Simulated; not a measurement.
C12H27Cu3O3⁺, that is (CuOtBu)3 ring with one electron fewer. Charge 1, multiplicity 2. Geometry PBE-D4/def2-SVP, that of the neutral singlet; atoms count from 1.

```xyz
45

Cu    0.214   -1.398    0.331
O     2.000   -0.939   -0.178
C     3.041   -0.825    0.805
C     3.238   -2.216    1.423
C     4.306   -0.361    0.070
C     2.642    0.193    1.884
Cu    1.078    0.608   -0.824
O    -0.370    1.790   -1.226
C    -0.635    2.196   -2.580
C     0.513    3.119   -3.009
C    -0.709    0.964   -3.494
C    -1.976    2.942   -2.573
Cu   -1.351    0.348   -0.439
O    -1.698   -1.344    0.378
C    -2.417   -1.445    1.617
C    -2.423   -2.927    2.015
C    -3.841   -0.934    1.361
C    -1.726   -0.600    2.698
H     2.294   -2.542    1.911
H     3.487   -2.953    0.635
H     4.045   -2.221    2.183
H     5.170   -0.264    0.759
H     4.568   -1.079   -0.731
H     4.122    0.627   -0.401
H     2.463    1.187    1.419
H     3.426    0.310    2.661
H     1.701   -0.123    2.382
H     0.585    3.985   -2.322
H     0.375    3.496   -4.043
H     1.474    2.564   -2.964
H    -1.517    0.283   -3.150
H     0.250    0.403   -3.456
H    -0.911    1.237   -4.551
H    -2.250    3.307   -3.583
H    -1.928    3.808   -1.883
H    -2.779    2.263   -2.215
H    -2.972   -3.097    2.963
H    -1.379   -3.283    2.146
H    -2.893   -3.535    1.217
H    -4.317   -1.521    0.551
H    -4.475   -1.004    2.269
H    -3.805    0.129    1.041
H    -0.688   -0.966    2.855
H    -1.669    0.462    2.375
H    -2.260   -0.643    3.670
```

Single mean-field runs in def2-TZVP are fitted with def2-universal-jkfit.

**Question.** Estimate the Mulliken populations of the heavy atoms from the PBE0/def2-TZVP orbitals of the program.

**Answer.** 
| atom | charge (e) | spin (α − β) | d electrons |
| --- | --- | --- | --- |
| Cu1 | 0.35 | 0.05 | 9.74 |
| O2 | -0.49 | 0.10 | – |
| C3 | 0.25 | -0.01 | – |
| C4 | -0.35 | 0.00 | – |
| C5 | -0.36 | 0.00 | – |
| C6 | -0.36 | 0.01 | – |
| Cu7 | 0.40 | 0.31 | 9.63 |
| O8 | -0.49 | 0.09 | – |
| C9 | 0.27 | -0.01 | – |
| C10 | -0.37 | 0.00 | – |
| C11 | -0.35 | 0.00 | – |
| C12 | -0.36 | 0.00 | – |
| Cu13 | 0.41 | 0.33 | 9.62 |
| O14 | -0.49 | 0.10 | – |
| C15 | 0.27 | -0.01 | – |
| C16 | -0.35 | 0.01 | – |
| C17 | -0.37 | 0.00 | – |
| C18 | -0.37 | 0.00 | – |
Mulliken values depend strongly on the basis.

**Question.** Where does the spin sit?

**Answer.** Summed by element: Cu 0.69, O 0.29, C 0.01, H 0.00, of 1 unpaired in all. Largest on single atoms: Cu13 0.33, Cu7 0.31, O14 0.10.

**Question.** And the Mayer bond orders between heavy atoms (over 0.3)?

**Answer.** Cu1–O2 0.56 (1.91 Å); Cu1–O14 0.55 (1.91 Å); O2–Cu7 0.65 (1.91 Å); Cu7–O8 0.60 (1.91 Å); Cu7–Cu13 0.34 (2.47 Å); O8–Cu13 0.60 (1.91 Å); Cu13–O14 0.65 (1.91 Å); O2–C3 0.67 (1.44 Å); C3–C4 1.00 (1.53 Å); C3–C5 1.01 (1.53 Å); C3–C6 0.99 (1.54 Å); O8–C9 0.63 (1.44 Å); C9–C10 1.00 (1.53 Å); C9–C11 1.00 (1.54 Å); C9–C12 1.01 (1.53 Å); O14–C15 0.66 (1.44 Å); C15–C16 1.01 (1.53 Å); C15–C17 1.00 (1.53 Å); C15–C18 0.99 (1.54 Å).
